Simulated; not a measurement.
All-electron atom: Ar3+ in [He] 2s2 2p5.5 3s2 3p3 3d0.5 (fractional occupations, a model configuration).

All-electron calculation, scalar-relativistic Kohn-Sham, TASK exchange with Perdew-Wang LDA correlation, spin-polarised, spherical densities, finite nucleus; open shells are filled with parallel spins first; meta-GGA in the generalised Kohn-Sham scheme; Fermi nuclear charge, rms radius 3.4274 fm. Program: a radial shooting solver on a logarithmic mesh with Libxc functionals.

Energy parts (Ry):
| part | energy |
|---|---|
| total | -1042.71059 |
| kinetic | 1047.78322 |
| electron-nucleus | -2428.98393 |
| Hartree | 396.19177 |
| exchange-correlation | -57.70165 |

Orbitals (lengths in bohr, moments of r in powers of bohr; r(90%) holds 90 % of the orbital's charge):
orbital,occ.,eigenvalue (Ry),r(90%)
1s up,1,-236.0774,0.154
1s down,1,-235.8631,0.153
2s up,1,-26.99421,0.637
2s down,1,-26.74108,0.635
2p up,3,-22.07835,0.609
2p down,2.5,-21.71430,0.609
3s up,1,-5.35131,1.87
3s down,1,-4.76561,1.92
3p up,3,-4.10221,2.02
3d up,0.5,-2.22648,2.37

The highest occupied level is 3d up at -30.293 eV. The electron density at the nucleus is 4365 e/bohr^3 (large components only). The density falls to 0.001 e/bohr^3 at r = 2.97 bohr. Summed over all electrons, <r^2> = 12.66 bohr^2, which gives a Langevin (diamagnetic) susceptibility term of -10 x 10^-6 cm^3/mol. Spin moment in Bohr magnetons: 4.

Empty levels of this run are not shown, since the potential may be unsettled where no density lies.

The calculation behind this took 0.21 s of wall time on one thread (processor not recorded).
